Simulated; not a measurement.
Coulomb parameter of the 5f shell of the fermium ion Fm2+ in the model configuration [Rn] 5f11 7s1, as a second difference U = [E(n + 1) + E(n - 1) - 2 E(n)] / (1)^2 with all orbitals relaxed. "Bare": the charge of the atom changes with n. "Screened": the 7s shell takes up the change at fixed total charge, which measures U(5f,5f) + U(7s,7s) - 2 U(5f,7s). All-electron calculation, Dirac Kohn-Sham, PBE, spin-unpolarised, spherical densities, finite nucleus; open shells are shared between the two j in proportion to 2j + 1; Fermi nuclear charge, rms radius 5.89 fm (estimated from 0.836 A^(1/3) + 0.57 fm). Program: a radial shooting solver on a logarithmic mesh with Libxc functionals. Estimate both.

Answer. U(bare) = 14.901 eV, U(screened by 7s) = 4.634 eV.

Time and hardware: 5 timed runs behind this took 0.18 to 0.19 s of wall time each (median 0.18 s), on one thread (processor not recorded).
